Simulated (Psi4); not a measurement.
Input for Psi4:
```
memory 2 GB

molecule {
-1 1
  C    -1.42861243    0.33096091    0.08648613
  S     0.21770956   -0.49266855   -0.16966695
  O     1.29026611    0.55739148    0.22489772
  H    -1.54065635    0.62062658    1.13092353
  H    -2.18846385   -0.39716180   -0.18745496
  H    -1.50468712    1.21433476   -0.54689589
}

set basis cc-pvdz

energy('scf')
print_variables()
```

### Question
Give the total energy at the level HF/cc-pVDZ (Psi4).

### Answer
-511.932080 Ha

### Question
Estimate the nuclear repulsion energy that HF/cc-pVDZ returns for this input.

### Answer
104.3416 Eh

### Question
What is the computed number of basis functions (HF/cc-pVDZ)?

### Answer
61

A gas-phase anion may not be bound at this level; its values then depend on the basis.
